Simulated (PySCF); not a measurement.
F₄V (SMILES [F][V+]([F])([F])[F]), charge +1, singlet, at a GFN2-xTB geometry (such geometries of metal compounds can be far from the true shape) (the multiplicity is a formal guess). Base run: PySCF with DF-B3LYP/aug-cc-pVDZ.

PySCF was given this input:
```python
from pyscf import gto, scf, dft
import numpy

mol = gto.Mole()
mol.atom = '''
    V    -0.00000000   -0.00000000   -0.00000000
    F     1.05787016    0.73619422   -0.92212232
    F     0.75522470   -0.97142821    0.99867095
    F    -0.99429019   -0.84029363   -0.90370040
    F    -0.81880467    1.07552761    0.82715177
'''
mol.basis = 'aug-cc-pvdz'
mol.charge = 1
mol.verbose = 4
mol.build()
print('smallest overlap eigenvalue', numpy.linalg.eigvalsh(mol.intor('int1e_ovlp'))[0])

mf = dft.RKS(mol)
mf.xc = 'b3lyp'
mf = mf.density_fit(auxbasis='def2-universal-jkfit')
mf.kernel()
mf.analyze()
```

Each row names what was changed in the base input. In the threshold rows `lindep`, which decides whether the removal is switched on, was set to the same value t as the threshold: `scf.addons.remove_linear_dep_(mf, threshold=t, lindep=t)`.

| change | ΔE vs base (mEh) | basis functions | orbitals kept | SCF cycles | outcome |
|---|---|---|---|---|---|
| base | 0.000 | 151 | 151 | 11 | converged |
| remove_linear_dep_ threshold = 1e-3 | - | 151 | - | 50 | not converged |
| remove_linear_dep_ threshold = 1e-4 | - | 151 | - | 50 | not converged |
| remove_linear_dep_ threshold = 1e-5 | 0.000 | 151 | 151 | 11 | converged |
| remove_linear_dep_ threshold = 1e-8 | 0.000 | 151 | 151 | 11 | converged |
| remove_linear_dep_ threshold = 1e-6 | 0.000 | 151 | 151 | 11 | converged |
| cart = on | -10.221 | 169 | 169 | 11 | converged |
| remove_linear_dep_ threshold = 1e-2 | - | 151 | - | 50 | not converged |
